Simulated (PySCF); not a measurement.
## Bk⁷⁵⁺: ionisation energy

Bk⁷⁵⁺ [Ar] 3d4 (5D) → Bk⁷⁶⁺ [Ar] 3d3 (4F), as a difference of total energies. Computed with PySCF 2.14 in an uncontracted even-tempered set (16 s from 26 bohr⁻², ratio 2.5; 13 p from 34 bohr⁻², ratio 2.5; 7 d from 34 bohr⁻², ratio 2.5; 4 f from 120 bohr⁻², ratio 2.7; 3 g from 180 bohr⁻², ratio 2.7), with scalar relativity by spin-free X2C-1e. Correlated levels: outer shells: [Ne] frozen; virtual orbitals above 40 to 60 times the deepest correlated orbital energy dropped. The calculations carry no spin-orbit coupling.

```tsv
method	ionisation energy (eV)
UHF	9747.9
LDA	9744.7
PBE	9743.6
PBE0	9745.2
r2SCAN	9743.8
TPSS	9741.5
B3LYP	9745.2
MP2 (outer shells)	9748.4
SCS-MP2 (outer shells)	9747.8
```

Spin-orbit coupling is strong in these open shells (close to jj coupling). The scalar numbers leave it out and a first-order estimate fails, so it can dominate the gap to the real levels.

Breit and QED terms and the two-electron picture change are absent.

For comparison: 9880 ± 100 eV (theoretical estimate listed by NIST; NIST Atomic Spectra Database, ionization energies).
